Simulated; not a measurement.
Reactions of `BC(C)C=N`.

Calculated with an electronic-structure code (gas phase, PBE0-D4/def2-TZVP geometries, no zero-point term in ΔE). CCSD(T)/CBS is the MP2 limit (def2-TZVPP, def2-QZVPP) plus CCSD(T) − MP2 in def2-TZVPP, frozen cores. This one scheme is used for every species. DFT in def2-TZVPP. For Sc outer-core shells are correlated without core-valence functions, which leaves a few kJ/mol of doubt a bond. Scalar relativity is left out up to krypton. Each species was taken in one conformer, which may not be the lowest. Close contacts that the SMILES don't draw, and that count in the energies: Cl···B 2.28 Å in `B[SiH2][SiH2]Cl`.

```json
{"reaction": "`BC(C)C=N` + `O[SiH2]O[SiH](O)O` → `CO[SiH2]O[SiH](O)O` + `BCC=N`", "PBE0-D4 (kcal/mol)": "11.1", "ωB97M-V (kcal/mol)": "11.2", "ωB97X-V (kcal/mol)": "10.5", "HF/CBS(def2) (kcal/mol)": "8.3", "CCSD(T)/CBS(def2) (kcal/mol)": "11.9"}
{"reaction": "`BC(C)C=N` + `C=C=N` → `BC(C)N=C=C` + `C=N`", "PBE0-D4 (kcal/mol)": "10.4", "ωB97M-V (kcal/mol)": "10.4", "ωB97X-V (kcal/mol)": "9.9", "HF/CBS(def2) (kcal/mol)": "8.8", "CCSD(T)/CBS(def2) (kcal/mol)": "9.4"}
{"reaction": "`BC(C)C=N` + `[NH2][Sc]([OH])[OH]` → `C[O][Sc]([NH2])[OH]` + `BCC=N`", "PBE0-D4 (kcal/mol)": "10.0", "ωB97M-V (kcal/mol)": "10.9", "ωB97X-V (kcal/mol)": "10.1", "HF/CBS(def2) (kcal/mol)": "7.4", "CCSD(T)/CBS(def2) (kcal/mol)": "11.1"}
{"reaction": "`BC(C)C=N` + `F[SiH2][SiH2]Cl` → `B[SiH2][SiH2]Cl` + `CC(F)C=N`", "PBE0-D4 (kcal/mol)": "44.1", "ωB97M-V (kcal/mol)": "47.8", "ωB97X-V (kcal/mol)": "47.7", "HF/CBS(def2) (kcal/mol)": "60.7", "CCSD(T)/CBS(def2) (kcal/mol)": "50.0"}
{"reaction": "`BC(C)C=N` + `CN([SiH3])[SiH3]` → `BN(C)[SiH3]` + `CC([SiH3])C=N`", "PBE0-D4 (kcal/mol)": "-21.6", "ωB97M-V (kcal/mol)": "-20.7", "ωB97X-V (kcal/mol)": "-20.2", "HF/CBS(def2) (kcal/mol)": "-16.6", "CCSD(T)/CBS(def2) (kcal/mol)": "-20.9"}
```

Largest T1 diagnostic: 0.016, for `[NH2][Sc]([OH])[OH]`.

Wall times of runs on species here (5 to 15 atoms): PBE0-D4/def2-TZVPP single point (15 runs), 0.6 to 16 s each on 2 to 4 threads, plus one NVIDIA H100 GPU for 3 of the runs; PBE0-D4/def2-TZVP vibrational analysis (8 runs), 11 s to 3.8 min each on 2 to 4 threads, plus one NVIDIA H100 GPU for one of the runs. They ran on various AMD EPYC, Arm Neoverse and Intel Xeon processors (where recorded). Some hosts and some GPUs were shared with other jobs. The program was a development build.
